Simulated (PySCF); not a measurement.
Hs⁹⁰⁺: ionisation energy

Hs⁹⁰⁺ [Ar] (1S) → Hs⁹¹⁺ [Ne] 3s2 3p5 (2P), as a difference of total energies. Computed with PySCF 2.14 in an uncontracted even-tempered set (16 s from 37 bohr⁻², ratio 2.5; 13 p from 48 bohr⁻², ratio 2.5; 4 d from 190 bohr⁻², ratio 2.7; 4 f from 280 bohr⁻², ratio 2.7), with scalar relativity by spin-free X2C-1e. Correlated levels: outer shells: 1s2 frozen; virtual orbitals above 40 to 60 times the deepest correlated orbital energy dropped. The calculations carry no spin-orbit coupling.

```csv
method,ionisation energy (eV)
UHF,14876.4
MP2 (outer shells),14877.9
SCS-MP2 (outer shells),14877.7
CCSD (outer shells),14877.8
CCSD(T) (outer shells),14877.8
```

A first-order spin-orbit estimate (lowest level to lowest level, LS coupling) adds -659.6 eV.

Breit and QED terms and the two-electron picture change are absent.

For comparison: 14200 ± 300 eV (theoretical estimate listed by NIST; NIST Atomic Spectra Database, ionization energies).
